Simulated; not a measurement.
Results of a calculation; reference values are marked as such.
Problem. The mean radii <r> (bohr) of the occupied orbitals of an atom or ion are listed with their occupations. Code: a radial shooting solver on a logarithmic mesh with Libxc functionals. Model: Dirac Kohn-Sham, PBE, spin-unpolarised, spherical densities, finite nucleus; Fermi nuclear charge, rms radius of each element as measured or else 0.836 A^(1/3) + 0.57 fm.

| orbital | occ. | <r> |
|---|---|---|
| 1s1/2 | 2 | 0.01106 |
| 2s1/2 | 2 | 0.04547 |
| 2p1/2 | 2 | 0.03592 |
| 2p3/2 | 4 | 0.04810 |
| 3s1/2 | 2 | 0.1195 |
| 3p1/2 | 2 | 0.1111 |
| 3p3/2 | 4 | 0.1328 |
| 3d3/2 | 4 | 0.1136 |
| 3d5/2 | 6 | 0.1197 |
| 4s1/2 | 2 | 0.2570 |
| 4p1/2 | 2 | 0.2531 |
| 4p3/2 | 4 | 0.2937 |
| 4d3/2 | 4 | 0.2861 |
| 4d5/2 | 6 | 0.2974 |
| 4f5/2 | 6 | 0.2781 |
| 4f7/2 | 8 | 0.2834 |
| 5s1/2 | 2 | 0.5163 |
| 5p1/2 | 2 | 0.5284 |
| 5p3/2 | 4 | 0.6118 |
| 5d3/2 | 4 | 0.6592 |
| 5d5/2 | 6 | 0.6863 |
| 6s1/2 | 1 | 1.099 |
| 6p1/2 | 2 | 1.192 |
| 6p3/2 | 4 | 1.414 |
| 5f5/2 | 6 | 0.8688 |
| 5f7/2 | 8 | 0.8910 |
| 6d3/2 | 0.4 | 1.791 |
| 6d5/2 | 0.6 | 1.867 |

Name the element and its charge. Open shells, if any, are shared by 2j + 1.

Solution. Z = 105, dubnium, charge +5: Db5+ in [Xe] 4f14 5d10 5f14 6s1 6p6 6d1. The 1s radius gives Z: for a bare nucleus <r> = (2 gamma + 1)/(2Z) with gamma = sqrt(1 - (Z/c)^2), 0.01088 bohr for Z = 105, and screening makes it slightly larger (0.01106 here). The occupations add up to 100, and the charge is Z minus that.

The run behind this took 0.25 s of wall time on one thread (processor not recorded).
